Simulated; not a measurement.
Ideal-gas functions of AlBrFHO, SMILES `[OH][Al]([F])[Br]` at 500 K and 1 bar, from a frequency run at PBE0-D4/def2-TZVP.

Molar mass 142.89 g/mol, point group Cs (symmetry number 1), electronic degeneracy 1, moments of inertia 75.813, 269.753, 345.566 u Å². Harmonic wavenumbers (cm⁻¹, unscaled): 160, 208, 251, 353, 401, 637, 814, 963, 3964.

Use S(trans) = R[1.5 ln M + 2.5 ln T − 1.1517]; rotational temperatures θ = 24.2544 K / I; S(rot) = R[ln(√π/σ · √(T³/θAθBθC)) + 1.5]; for each mode x = 1.438777 ν̃/T, S = R[x/(eˣ − 1) − ln(1 − e⁻ˣ)] and H = RT x/(eˣ − 1); 1 cm⁻¹ = 0.0119627 kJ/mol; R = 8.31446 J/(mol·K).

Q: By hand: the entropy, in J/(mol·K).

A: Translation 181.5. Rotation: θ = 0.3199, 0.0899, 0.0702 K, giving 120.5. Vibration, mode by mode: 14.84, 12.71, 11.20, 8.53, 7.57, 4.35, 2.91, 2.08, 0.00, in all 64.2. Electronic 0.0. Sum 366.2 J/(mol·K).

Q: By hand: H − E and G − E in kJ/mol, counted from the electronic energy.

A: Zero-point energy ½ × 7751 × 0.0119627 = 46.4; thermal vibration 17.0; translation, rotation and pV give 4 RT = 16.6. H − E = 80.0 kJ/mol, and G − E = 80.0 − 500 × 366.2/1000 = -103.1 kJ/mol.

Vibration gives 18 % of the entropy. The sum counts one conformer and one mirror image; others add a mixing term.

Wall times of runs on this molecule (5 atoms): PBE0-D4/def2-TZVP relaxation, 24 s; PBE0-D4/def2-TZVP vibrational analysis, 58 s. They ran on 2 threads of AMD EPYC 7R13. The hosts were shared, so the times are rough. The program was a development build.
